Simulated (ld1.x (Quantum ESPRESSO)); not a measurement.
# Building the RRKJ potential for Zr (Z = 40) (PBE, scalar-relativistic).

Input for ld1.x (Quantum ESPRESSO) 7.5:

```
&input
   title='Zr', zed=40., rel=1, dft='PBE', iswitch=3,
   config='[Kr] 4d2 5s2 5p0',
   nld=3, rlderiv=3.70, eminld=-4.0, emaxld=5.0, deld=0.02
 /
 &inputp
   pseudotype=2, tm=.false., rho0=0.001, lloc=1,
   nlcc=.true., new_core_ps=.true., rcore=1.15,
   file_pseudopw='Zr.UPF', file_wfcaegen='ae.wfc', file_wfcncgen='nc.wfc', file_beta='beta', file_chi='chi'
 /
3
5S  1  0   2.00   0.00  3.40  3.40  0.0
4D  3  2   2.00   0.00  2.30  2.30  0.0
4P  2  1   6.00   0.00  1.95  1.95  0.0
 &test
   configts(1)='4p6 4d2 5s2 5p0'
 /
```

Command:

```bash
ld1.x < Zr.in > Zr.out
```

The program printed (shortened: banner, matrices, multipoles, cross overlaps and the repeated all-electron block are left out):

```
Program LD1 v.7.5
     --------------------------- All-electron run ----------------------------

     Zr
     scalar relativistic calculation

     atomic number is 40.00
     dft =PBE   lsd =0 sic =0 latt =0  beta=0.20 tr2=1.0E-14
     Exchange-correlation= PBE
                           (   1   4   3   4   0   0   0)
     mesh =1225 r(mesh) = 100.59681 a.u. xmin = -7.00 dx = 0.01250
     1 Ry =  13.60569312 eV, c = 137.03599908

     n l     nl                  e(Ry)          e(Ha)          e(eV)
     1 0     1S 1( 2.00)     -1310.1237      -655.0619    -17825.1411
     2 0     2S 1( 2.00)      -181.5303       -90.7651     -2469.8452
     2 1     2P 1( 6.00)      -161.8775       -80.9388     -2202.4559
     3 0     3S 1( 2.00)       -29.7501       -14.8750      -404.7707
     3 1     3P 1( 6.00)       -23.3474       -11.6737      -317.6579
     4 0     4S 1( 2.00)        -4.0060        -2.0030       -54.5045
     4 1     4P 1( 6.00)        -2.3859        -1.1929       -32.4614
     3 2     3D 1(10.00)       -12.8408        -6.4204      -174.7080
     4 2     4D 1( 2.00)        -0.2645        -0.1323        -3.5989
     5 0     5S 1( 2.00)        -0.3263        -0.1631        -4.4392
     5 1     5P 1( 0.00)        -0.1080        -0.0540        -1.4693

     final scf error:  3.8E-15 reached in  25 iterations

     Etot =   -7197.066779 Ry,   -3598.533389 Ha,  -97921.081979 eV

     Ekin =    7400.180090 Ry,    3700.090045 Ha,  100684.579354 eV
     Encl =  -17329.433663 Ry,   -8664.716831 Ha, -235778.956413 eV
     Eh   =    2959.970718 Ry,    1479.985359 Ha,   40272.453242 eV
     Exc  =    -227.783923 Ry,    -113.891962 Ha,   -3099.158161 eV

     normalization and overlap integrals

     s(1S/1S) =  1.000000  <r> =   0.0371  <r2> =    0.0019  r(max) =   0.0241
     s(2S/2S) =  1.000000  <r> =   0.1626  <r2> =    0.0312  r(max) =   0.1368
     s(2P/2P) =  1.000000  <r> =   0.1417  <r2> =    0.0245  r(max) =   0.1093
     s(3S/3S) =  1.000000  <r> =   0.4585  <r2> =    0.2410  r(max) =   0.4060
     s(3P/3P) =  1.000000  <r> =   0.4621  <r2> =    0.2489  r(max) =   0.4010
     s(4S/4S) =  1.000000  <r> =   1.2129  <r2> =    1.6687  r(max) =   1.0764
     s(4P/4P) =  1.000000  <r> =   1.3687  <r2> =    2.1516  r(max) =   1.1748
     s(3D/3D) =  1.000000  <r> =   0.4525  <r2> =    0.2477  r(max) =   0.3495
     s(4D/4D) =  1.000000  <r> =   2.2977  <r2> =    6.6283  r(max) =   1.5859
     s(5S/5S) =  1.000000  <r> =   3.7281  <r2> =   15.8828  r(max) =   3.1538
     s(5P/5P) =  1.000000  <r> =   5.1644  <r2> =   31.0604  r(max) =   4.1521

     ------------------------ End of All-electron run ------------------------

     --------------------- Generating NC pseudopotential ---------------------

      Generating local pot.: lloc=1, matching radius rcloc =   1.9500

      Computing core charge for nlcc:

       r > 1.16 : true rho core
      Core charge pseudized with two Bessel functions
      Integrated core pseudo-charge :   5.11

      Wfc   5S  rcut= 3.442  Estimated cut-off energy=        3.87 Ry
      Using 4 Bessel functions for this wfc, rho(0) = 0.001
      This function has    0 nodes for 0 < r <    3.442

      Wfc   4D  rcut= 2.307  Estimated cut-off energy=       43.73 Ry
      This function has    0 nodes for 0 < r <    2.307

     ------------------- End of pseudopotential generation -------------------

     Computing logarithmic derivative in   3.68728
     Computing logarithmic derivative in   3.68728
     Computing the partial wave expansion
     R is outside the sphere for l=    0 j= 0.00
       no projector for channel:   1
     R is outside the sphere for l=    2 j= 0.00

     ---------------------- Testing the pseudopotential ----------------------

     Zr
     scalar relativistic calculation

     atomic number is 40.00   valence charge is 10.00
     dft =PBE   lsd =0 sic =0 latt =0  beta=0.20 tr2=1.0E-14
     mesh =1225 r(mesh) = 100.59681 xmin = -7.00 dx = 0.01250

     n l     nl             e AE (Ry)        e PS (Ry)    De AE-PS (Ry)
     2 1     4P   1( 6.00)       -2.38587       -2.38587        0.00000
     3 2     4D   1( 2.00)       -0.26451       -0.26451        0.00000
     1 0     5S   1( 2.00)       -0.32628       -0.32628        0.00000
     3 1     5P   1( 0.00)       -0.10799       -0.11159        0.00360

     eps = 9.6E-15  iter = 16

     Etot =   -7197.066779 Ry,   -3598.533389 Ha,  -97921.081979 eV
     Etotps =   -68.277674 Ry,     -34.138837 Ha,    -928.965083 eV

     Ekin =      23.770163 Ry,      11.885082 Ha,     323.409546 eV
     Encl =    -122.227246 Ry,     -61.113623 Ha,   -1662.986402 eV
     Ehrt =      47.340331 Ry,      23.670165 Ha,     644.098010 eV
     Ecxc =     -17.605181 Ry,      -8.802590 Ha,    -239.530684 eV
     (Ecc =      -7.155724 Ry,      -3.577862 Ha,     -97.358590 eV)
     Epseu=       0.444259 Ry,       0.222129 Ha,       6.044448 eV

     ---------------------- End of pseudopotential test ----------------------
```

Note: ghost state, extra bound levels that the all-electron valence spectrum of the same l lacks: s at -31.8 eV. A true bound ghost makes a file unfit for plane-wave use.

Generation and configuration tests took about 3 s on one core of a shared server CPU.
